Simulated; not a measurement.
Calculated with an electronic-structure code (gas phase, PBE0-D4/def2-TZVP geometries, no zero-point term in ΔE). CCSD(T)/CBS adds triple-zeta CCSD(T) − MP2 to the extrapolated MP2 energy (def2 sets, frozen cores). Functionals use def2-TZVPP. For Se outer-core shells are correlated without core-valence functions, which leaves a few kJ/mol of doubt a bond. Scalar relativity is left out up to krypton. One conformer a species, not always the lowest.

Consider the redistribution: `C[SiH](F)[O][AlH2]` + `O[Si]1([SeH])CN1` → `C[SiH](F)[SeH]` + `O[Si]1([O][AlH2])CN1`.

(1) Is it downhill or uphill in electronic energy at CCSD(T)/CBS, and by how much? (An estimate is asked.)

(2) What do these levels give: r2SCAN-D4, PBE0-D4, ωB97X-V, ωB97M-V, B2PLYP, PBE, r2SCAN, CCSD/def2-TZVPP, HF/def2-QZVPP, SCS-MP2/def2-QZVPP, HF/CBS(def2), MP2/CBS(def2)? (An estimate is asked.)

Largest T1 diagnostic among the species: 0.012.

Answers

(1) The calculation gave: Uphill: ΔE = +5.0 kJ/mol.

(2) The calculation gave: r2SCAN-D4 6.5, PBE0-D4 6.5, ωB97X-V 5.2, ωB97M-V 5.1, B2PLYP 7.8, PBE 7.6, r2SCAN 6.6, CCSD/def2-TZVPP 5.9, HF/def2-QZVPP 5.3, SCS-MP2/def2-QZVPP 6.9, HF/CBS(def2) 5.3, MP2/CBS(def2) 6.7 kJ/mol.

Wall-clock times of runs on species here (9 to 12 atoms): PBE0-D4/def2-TZVPP single point (4 runs), 2.4 to 4.4 s each; CCSD(T)/def2-TZVPP single point (4 runs), 2 to 4.5 min each. They ran on 4 threads of various Arm Neoverse and Intel Xeon processors. The hosts were shared, and the program was a development build.
